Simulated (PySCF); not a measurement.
Constitutional and geometric isomers with formula C5H6. Gas-phase values, no solvent. One relaxed conformer stands for each flexible species; it need not be the lowest. Strings in code marks are SMILES.

The HOMO–LUMO gap from two functionals at the same geometries (B3LYP-D3(BJ)/def2-TZVP), both in PySCF: PBE-D3(BJ)/def2-TZVP and B3LYP-D3(BJ)/def2-TZVP. B3LYP has the VWN-RPA correlation part, as in Gaussian. 

```json
[
 {"species": "`C=C1C=CC1`", "PBE-D3(BJ)/def2-TZVP (eV)": "4.11"},
 {"species": "`C1=CC=CC1`", "PBE-D3(BJ)/def2-TZVP (eV)": "3.90"},
 {"species": "`CC=C1C=C1`", "PBE-D3(BJ)/def2-TZVP (eV)": "3.09"},
 {"species": "`C#CC(=C)C`", "PBE-D3(BJ)/def2-TZVP (eV)": "4.27"}
]
```

Task: What does B3LYP-D3(BJ)/def2-TZVP give for each?

Result: 
- `C=C1C=CC1`: 5.63
- `C1=CC=CC1`: 5.42
- `CC=C1C=C1`: 4.74
- `C#CC(=C)C`: 5.82
Over these rows, drawn at random from the members with no instability flagged (it was tested for open shells, ions and some series alone), PBE minus B3LYP-D3(BJ): mean -1.56 eV, from -1.65 eV to -1.52 eV.
